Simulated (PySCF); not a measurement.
Input for PySCF:
```python
from pyscf import gto, scf, dft

mol = gto.M(
    atom='''
B    -0.000000   -0.000000    0.000000
I     2.060795   -0.360664   -0.617558
I    -0.765273   -0.908661    1.829487
I    -1.295521    1.269324   -1.211929
''',
    basis='def2-svp',
    ecp={'I': 'def2-svp'},
    charge=0,
    spin=2,
    verbose=4,
)

mf = dft.UKS(mol)
mf.xc = 'm06'
mf = mf.density_fit(auxbasis='def2-universal-jkfit')
mf.kernel()
```

Q: What HOMO energy does DF-M06/def2-SVP in PySCF give?

A: -4.11 eV

Q: Give the <S^2> at the level DF-M06/def2-SVP.

A: 2.013

Q: Give the dipole moment at the level DF-M06/def2-SVP.

A: 0.00 D

These values belong to the triplet set by `spin=2`, an excited state: the ground state of BI3 is a closed-shell singlet. The HOMO is the highest occupied spin-up level, which here lies above an empty spin-down level.
